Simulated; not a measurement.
Results of a calculation; reference values are marked as such.
Neutral dysprosium, configuration [Xe] 4f10 6s2. Level of theory: Dirac Kohn-Sham, SOGGA, spin-unpolarised, spherical densities, finite nucleus; open shells fill j = l - 1/2 first; Fermi nuclear charge, rms radius 5.2218 fm (a radial shooting solver on a logarithmic mesh with Libxc functionals).

Normalised radial functions P(r) = r R(r) (large component), r in bohr:

r,4f5/2,4f7/2,5d3/2
0.001438,0.0000,0.0000,0.0000
0.001688,0.0000,0.0000,0.0000
0.001997,0.0000,0.0000,0.0000
0.002343,0.0000,0.0000,0.0000
0.00275,0.0000,0.0000,0.0000
0.003227,0.0000,0.0000,0.0001
0.003787,0.0000,0.0000,0.0001
0.004444,0.0000,0.0000,0.0001
0.005215,0.0000,0.0000,0.0002
0.00612,0.0000,0.0000,0.0003
0.007182,0.0000,0.0000,0.0005
0.008428,0.0000,0.0000,0.0007
0.00997,0.0000,0.0000,0.0011
0.0117,0.0001,0.0001,0.0016
0.01373,0.0001,0.0001,0.0025
0.01611,0.0002,0.0002,0.0037
0.01891,0.0004,0.0004,0.0054
0.02219,0.0007,0.0006,0.0080
0.02604,0.0013,0.0011,0.0116
0.03056,0.0022,0.0020,0.0168
0.03586,0.0038,0.0035,0.0238
0.04208,0.0065,0.0060,0.0331
0.04938,0.0110,0.0102,0.0453
0.05841,0.0187,0.0175,0.0611
0.06855,0.0305,0.0288,0.0789
0.08044,0.0488,0.0464,0.0982
0.0944,0.0764,0.0730,0.1170
0.1108,0.1168,0.1120,0.1319
0.13,0.1736,0.1672,0.1385
0.1526,0.2504,0.2420,0.1315
0.179,0.3491,0.3385,0.1065
0.2101,0.4692,0.4564,0.0612
0.2465,0.6059,0.5911,-0.0022
0.2916,0.7566,0.7403,-0.0797
0.3422,0.8919,0.8750,-0.1497
0.4016,1.0019,0.9856,-0.1992
0.4713,1.0703,1.0558,-0.2126
0.5531,1.0870,1.0754,-0.1809
0.6491,1.0515,1.0437,-0.1046
0.7617,0.9718,0.9681,0.0062
0.8939,0.8612,0.8615,0.1355
1.049,0.7345,0.7383,0.2654
1.231,0.6044,0.6111,0.3801
1.445,0.4806,0.4893,0.4678
1.709,0.3643,0.3743,0.5245
2.005,0.2704,0.2809,0.5445
2.353,0.1944,0.2047,0.5364
2.762,0.1357,0.1454,0.5081
3.241,0.0925,0.1013,0.4680
3.803,0.0615,0.0693,0.4194
4.463,0.0394,0.0460,0.3613
5.237,0.0239,0.0291,0.2947
6.146,0.0136,0.0173,0.2263
7.212,0.0072,0.0097,0.1644
8.532,0.0033,0.0049,0.1095
10.01,0.0014,0.0023,0.0681
11.75,0.0005,0.0010,0.0385
13.79,0.0002,0.0004,0.0196
16.18,0.0000,0.0001,0.0089
18.99,0.0000,0.0000,0.0036

4f5/2: eigenvalue -3.444 eV, 0 radial nodes, <r> = 0.872 bohr, 90 % of the charge inside 1.53 bohr. 4f7/2: eigenvalue -2.570 eV, 0 radial nodes, <r> = 0.896 bohr, 90 % of the charge inside 1.58 bohr. 5d3/2 (empty): eigenvalue -1.221 eV, 2 radial nodes at r = 0.245, 0.756 bohr, <r> = 3.40 bohr, 90 % of the charge inside 5.85 bohr.

The run behind this took 0.21 s of wall time on one thread (processor not recorded).
